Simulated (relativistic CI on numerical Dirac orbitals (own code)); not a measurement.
# Dy2+: computed level list

Computed by Dirac-Coulomb-Breit CI, orbitals from a KLI potential per configuration, model QED (radiative potential, 1s self-energy scaled to tabulated hydrogen-like ionisation energies), valence Slater integrals scaled by 0.85, P86 correlation estimate, and configurations built on the next ion tied to the tabulated ionisation energy (semi-empirical) (own radial code, finite nucleus).

CI space (outside the closed core [Kr] 4d10 5s2): 4f10.5p6, 4f9.5p6.5d, 4f9.5p6.6s, 4f9.5p6.6p, 4f9.5p6.6d, 4f9.5p6.7s, 4f9.5p6.5f, 4f8.5p6.6s2, 4f12.5p4, 4f11.5p5. Levels of other configurations are missing.

The lowest level is 4f10.5p6 5I_8, with 93 % of that term; Hund's rules for 4f10.5p6 give 5I with J = 8, in agreement.

```tsv
No.	Configuration	Term	J	E (eV)	%	Landé g	jj configuration (%)
1	4f10.5p6	5I	8	0.0000	93	1.242	4f7/2^4 (56)
2	4f10.5p6	5I	7	0.5009	96	1.174	4f5/2^5 4f7/2^5 (74)
3	4f10.5p6	5I	6	0.8586	95	1.072	4f5/2^4 4f7/2^6 (62)
4	4f10.5p6	5I	5	1.1247	92	0.908	4f5/2^4 4f7/2^6 (37)
5	4f10.5p6	5I	4	1.3334	90	0.616	4f5/2^4 4f7/2^6 (38)
6	4f10.5p6	5F	5	1.8977	78	1.353	4f7/2^4 (44)
7	4f10.5p6	5S	2	2.1971	68	1.775	4f7/2^4 (42)
8	4f10.5p6	5F	4	2.2222	91	1.336	4f5/2^5 4f7/2^5 (45)
9	4f10.5p6	3K	8	2.2317	76	1.108	4f7/2^4 (40)
10	4f10.5p6	5F	3	2.4216	89	1.246	4f5/2^5 4f7/2^5 (63)
11	4f9.5p6.5d	7H°	8	2.4460	81	1.355	4f5/2^5 4f7/2^4 5d3/2 (24)
12	4f10.5p6	5F	2	2.4646	61	1.178	4f5/2^4 4f7/2^6 (42)
13	4f10.5p6	5F	1	2.5844	78	0.118	4f5/2^5 4f7/2^5 (61)
14	4f9.5p6.5d	7H°	7	2.5858	67	1.334	4f5/2^5 4f7/2^4 5d3/2 (35)
15	4f10.5p6	5G	6	2.6774	49	1.245	4f7/2^4 (43)
16	4f10.5p6	3K	7	2.7126	86	1.011	4f5/2^5 4f7/2^5 (50)
17	4f10.5p6	3G	5	2.7721	44	1.204	4f5/2^5 4f7/2^5 (39)
18	4f9.5p6.5d	7I°	9	2.7815	89	1.321	4f5/2^5 4f7/2^4 5d5/2 (32)
19	4f9.5p6.5d	7H°	6	2.8137	63	1.301	4f5/2^5 4f7/2^4 5d3/2 (41)
20	4f10.5p6	3G	4	3.0419	46	1.082	4f5/2^5 4f7/2^5 (56)
21	4f9.5p6.5d	7H°	5	3.0513	73	1.206	4f5/2^4 4f7/2^5 5d3/2 (39)
22	4f10.5p6	3K	6	3.0838	49	1.047	4f5/2^4 4f7/2^6 (51)
23	4f9.5p6.5d	7I°	8	3.0851	69	1.287	4f5/2^5 4f7/2^4 5d5/2 (33)
24	4f10.5p6	3L	9	3.1015	91	1.102	4f5/2^5 4f7/2^5 (95)
25	4f10.5p6	3K	6	3.1165	44	1.061	4f5/2^5 4f7/2^5 (47)
26	4f9.5p6.5d	7F°	6	3.1171	65	1.431	4f5/2^5 4f7/2^4 5d3/2 (33)
27	4f9.5p6.5d	7G°	7	3.1571	59	1.350	4f5/2^5 4f7/2^4 5d3/2 (28)
28	4f10.5p6	5G	5	3.2009	67	1.189	4f5/2^5 4f7/2^5 (55)
29	4f10.5p6	5F	2	3.2105	26	1.103	4f5/2^4 4f7/2^6 (45)
30	4f9.5p6.5d	7H°	4	3.2397	79	1.057	4f5/2^4 4f7/2^5 5d3/2 (34)
31	4f9.5p6.5d	7K°	10	3.2952	93	1.292	4f5/2^5 4f7/2^4 5d5/2 (44)
32	4f9.5p6.5d	7I°	7	3.3596	49	1.281	4f5/2^4 4f7/2^5 5d5/2 (35)
33	4f10.5p6	3H	4	3.3802	31	1.013	4f7/2^4 (35)
34	4f9.5p6.5d	7H°	3	3.3916	84	0.766	4f5/2^4 4f7/2^5 5d3/2 (24)
35	4f10.5p6	5G	3	3.4157	65	0.958	4f5/2^5 4f7/2^5 (66)
36	4f9.5p6.5d	7F°	5	3.4338	58	1.407	4f5/2^4 4f7/2^5 5d3/2 (28)
37	4f9.5p6.5d	7I°	6	3.4572	66	1.191	4f5/2^4 4f7/2^5 5d3/2 (33)
38	4f9.5p6.5d	7K°	9	3.4575	51	1.237	4f5/2^5 4f7/2^4 5d3/2 (25)
39	4f9.5p6.5d	7H°	2	3.5086	90	0.045	4f5/2^4 4f7/2^5 5d3/2 (25)
40	4f10.5p6	5G	2	3.5882	57	0.584	4f5/2^4 4f7/2^6 (41)
41	4f10.5p6	3L	8	3.6181	71	1.011	4f5/2^4 4f7/2^6 (68)
42	4f9.5p6.5d	7I°	5	3.6311	71	1.059	4f5/2^3 4f7/2^6 5d3/2 (21)
43	4f9.5p6.5d	7G°	6	3.6624	56	1.370	4f5/2^4 4f7/2^5 5d5/2 (39)
44	4f9.5p6.5d	5I°	8	3.6719	77	1.237	4f5/2^5 4f7/2^4 5d3/2 (24)
45	4f9.5p6.5d	7F°	4	3.6722	39	1.458	4f5/2^5 4f7/2^4 5d3/2 (36)
```

Energies count from the lowest computed level; ° marks odd parity. Filled j subshells are mostly left out of the jj labels.

The mean weight of the leading LS term, summed over parents, in these 45 levels is 69 %, and that of the leading jj configuration (from the same eigenvectors) 43 %, so LS coupling describes them better.

Configurations that consist of the next ion and one excited electron were tied to the tabulated ionisation energy; Rydberg ones are usually within 1,000 to 3,000 cm⁻¹ and the lowest ones within about 6,000 (9,000 in d shells), while levels on excited terms of the next ion carry the error of that term, and the other configurations can be misplaced by 10,000 cm⁻¹ or more. Rates follow the energies as ν³ (E1, M1) or ν⁵ (E2), so rates, branching and lifetimes can be off by large factors. The fine structure of a lone outer electron comes out too small, for d and f at times inverted, and misplaced configurations move strength between like terms.

Landé's interval rule says that E(J) − E(J−1) = AJ with one A. For the ground term the intervals give A = -336.8, -357.7, -412.1, -505.0 cm⁻¹ for J = 5, 6, 7, 8; the multiplet is inverted.

LS names give the leading component of a level, which can be under half, so a name can repeat, a term be missing and a line seem to break the LS rules.

The run behind this took 24 s of wall time on one thread (processor not recorded).
